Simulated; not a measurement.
Results of a calculation; reference values are marked as such.
The table gives one normalised radial function P(r) = r R(r) of Ac58+ in [Ar] 3d10 4s2 4p1 (r in bohr). Code: a radial shooting solver on a logarithmic mesh with Libxc functionals. Model: non-relativistic Kohn-Sham, TPSS, spin-polarised, spherical densities, point nucleus; open shells are filled with parallel spins first (spin-orbit coupling, left out, can overturn this in heavy ions); meta-GGA in the generalised Kohn-Sham scheme; relativity is left out, which matters for an element this heavy.

r,P
0.0006368,0.0987
0.0009127,0.1380
0.001298,0.1894
0.00186,0.2576
0.002666,0.3421
0.003791,0.4359
0.005434,0.5281
0.007788,0.5836
0.01116,0.5446
0.01587,0.3435
0.02275,-0.0748
0.03261,-0.6210
0.04637,-0.9460
0.06646,-0.5564
0.09526,0.6121
0.1365,1.3510
0.1942,0.2033
0.2783,-1.7999
0.3989,-1.8262
0.5672,-0.5714
0.8129,-0.0452

Which n and l does it have? It may be an empty orbital.

Answer. n = 4, l = 0: the number of nodes gives n - l - 1 = 3, the rise at small r (about r^(l+1)) gives l, and the extent must fit the shell. The curve is that of 4s up; the table hardly tells the two spins apart. 4s up: eigenvalue -3637.1 eV, 3 radial nodes at r = 0.0216, 0.0802, 0.201 bohr, <r> = 0.332 bohr, 90 % of the charge inside 0.466 bohr.

Run time: the calculation behind this took 0.15 s of wall time on one thread (processor not recorded).
